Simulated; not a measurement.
Values are calculated unless marked as measured or tabulated.
The scandium ion Sc4+, configuration [Ne] 3s1 3p5 4s1 (not the ground configuration). Level of theory: Dirac Kohn-Sham, PBEsol, spin-unpolarised, spherical densities, finite nucleus; open shells are shared between the two j in proportion to 2j + 1; Fermi nuclear charge, rms radius 3.5459 fm (a radial shooting solver on a logarithmic mesh with Libxc functionals).

Normalised radial functions P(r) = r R(r) (large component), r in bohr:

r,2s1/2,3d5/2
0.009744,0.4450,0.0001
0.01431,0.5872,0.0002
0.021,0.7349,0.0006
0.03083,0.8445,0.0016
0.04527,0.8347,0.0047
0.06646,0.5925,0.0130
0.09758,0.0278,0.0341
0.1433,-0.8003,0.0830
0.2103,-1.5617,0.1841
0.3088,-1.7712,0.3616
0.4533,-1.2700,0.6103
0.6656,-0.5325,0.8529
0.9771,-0.1107,0.9317
1.435,-0.0086,0.7245
2.106,-0.0002,0.3595
3.092,0.0000,0.0954
4.54,0.0000,0.0098
6.665,0.0000,0.0002

2s1/2: eigenvalue -542.37 eV, 1 radial node at r = 0.0990 bohr, <r> = 0.343 bohr, 90 % of the charge inside 0.534 bohr. 3d5/2 (empty): eigenvalue -57.715 eV, 0 radial nodes, <r> = 1.15 bohr, 90 % of the charge inside 1.83 bohr.

Time and hardware: the run behind this needed 0.07 s on one thread of Arm Neoverse V2. The host was shared with other jobs, which can slow a run.
